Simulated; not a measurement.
The same ligand exchange along the group O, S, Se.

Gas-phase electronic energies from the program, PBE0-D4/def2-TZVP geometries. CBS: MP2 limit from def2 TZ/QZ plus the TZ coupled-cluster correction, frozen cores. This one scheme is used for every species. DFT in def2-TZVPP. For Se outer-core shells are correlated without core-valence functions, which leaves a few kJ/mol of doubt a bond. Scalar relativity is left out up to krypton. Each species was taken in one conformer, which may not be the lowest.

```csv
reaction,PBE0-D4 (kcal/mol),CCSD(T)/CBS(def2) (kcal/mol)
`C[SiH2][SiH2]O` + `BN` → `BN[SiH2]C` + silanol,-8.6,-12.8
`C[SiH2][SiH2]S` + `BN` → `BN[SiH2]C` + `[SiH3]S`,-5.9,-9.9
`C[SiH2][SiH2][SeH]` + `BN` → `BN[SiH2]C` + `[SiH3][SeH]`,-5.3,-9.2
```

Largest T1 diagnostic: 0.012, for `BN`.

Wall times of runs on species here: PBE0-D4/def2-TZVP vibrational analysis (7 runs), 9 s to 3.8 min each. They ran on 2 to 4 threads of Arm Neoverse V1 (where recorded). Some shared hosts; development build.
